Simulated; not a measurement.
Charge is removed step by step from the 5s1/2 level of Eu+, starting from [Xe] 4f7 6s1. All-electron calculation, Dirac Kohn-Sham, PBE, spin-unpolarised, spherical densities, point nucleus; open shells fill j = l - 1/2 first. Program: a radial shooting solver on a logarithmic mesh with Libxc functionals. At the starting occupation the eigenvalue is -50.766 eV. Estimate the energy to remove one whole electron from this level, the eigenvalue at the end, and how far E(n) bends from a straight line.

Answer. Delta-SCF 57.066 eV; final eigenvalue -63.585 eV; the deviation from the straight line is -1.604 eV at 0.5 electron removed, the largest on the grid computed. Slater's transition state (half an electron removed) gives 57.012 eV. Integrating minus the eigenvalue over the occupation (Janak's theorem) gives 57.066 eV. The mean slope of the eigenvalue, de/dn, is 12.8 eV per electron.

Timing: 11 timed runs behind this took 0.23 to 0.25 s of wall time each (median 0.24 s), on one thread (processor not recorded).
